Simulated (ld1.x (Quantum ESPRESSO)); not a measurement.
radium (Ra) TM: all-electron and pseudo phase curves

* Element: radium (Ra)
* Generator: ld1.x (Quantum ESPRESSO) 7.5
* Type: norm-conserving Troullier–Martins (Kleinman–Bylander form)
* Functional: PBEsol
* Relativity: scalar-relativistic
* Frozen core: [Xe] 4f14 5d10
* Valence charge: 10
* Reference configuration: 6s2 6p6 6d0 7s1.5 7p0.5
* Partial waves: 6s (bound): rc 2.35 bohr; 6p (bound): rc 3.05 bohr; 6d (bound, empty): rc 4.20 bohr
* Local potential: all-electron potential smoothed inside 2.25 bohr (lloc = -1)
* Core correction: a·sin(br)/r model core inside 2.00 bohr

Occupied shells without a wave of their own: 7p, 7s. They enter only through the test configuration that unscreens the potential, and ld1.x also counts them in the model core charge.

The phase is arctan(r·u′/u) with u = r·R(r), unwrapped; energies in Ry, scanned from -5 to 5 Ry. A pole is an energy at which the radial function vanishes at the test radius. The pseudo phase is shifted by a multiple of π to meet the all-electron one at the reference energy, and phase errors are pseudo minus all-electron; the curves can meet again beyond the range given. Levels narrower than the energy grid can be missing from the lists of poles.

Task: For each channel, where are the poles, and over which energies does the pseudopotential scatter like the atom?

Result:

| channel | radius (bohr) | reference energy (Ry) | poles, all-electron | poles, pseudo | unbroken range about the reference energy with phases within 0.05 rad | phase error 1 Ry above the reference energy (rad) |
| --- | --- | --- | --- | --- | --- | --- |
| s | 4.56 | -2.63 | -2.63, 0.39, 3.49 | -2.63, 0.25, 1.61, 4.04 | below -0.5 | -0.000 |
| p | 4.56 | -1.27 | -1.25, 1.15, 4.53 | -1.25, 1.00, 3.08 | below -0.1 | -0.011 |
| d | 4.56 | -0.13 | 0.16, 2.47 | 0.16, 2.23, 4.65 | below 0.9 | -0.049 |

ld1.x takes every shell without a wave as core, so the model core holds the 7p, 7s electrons as well and exchange and correlation see them twice. This cancels in the reference configuration, but the file is broken for other ones, and its errors say nothing about a proper core correction.

Phases in the s channel:

| E (Ry) | all-electron | pseudo |
| --- | --- | --- |
| -5.00 | 1.468 | 1.468 |
| -4.48 | 1.461 | 1.461 |
| -3.96 | 1.453 | 1.453 |
| -3.44 | 1.443 | 1.443 |
| -2.92 | 1.429 | 1.429 |
| -2.40 | -1.726 | -1.726 |
| -1.88 | -1.756 | -1.756 |
| -1.36 | -1.806 | -1.806 |
| -0.84 | -1.937 | -1.940 |
| -0.32 | -3.256 | -3.486 |
| 0.20 | -4.633 | -4.688 |
| 0.72 | -4.804 | -4.922 |
| 1.24 | -4.984 | -7.494 |
| 1.76 | -6.291 | -7.913 |
| 2.28 | -7.620 | -8.347 |
| 2.80 | -7.773 | -10.715 |
| 3.32 | -7.838 | -10.912 |
| 3.84 | -7.885 | -10.977 |
| 4.36 | -7.936 | -11.023 |
| 4.88 | -8.027 | -11.072 |

Time and hardware: the run behind this took 9.7 s (wall time) on one thread (processor not recorded).
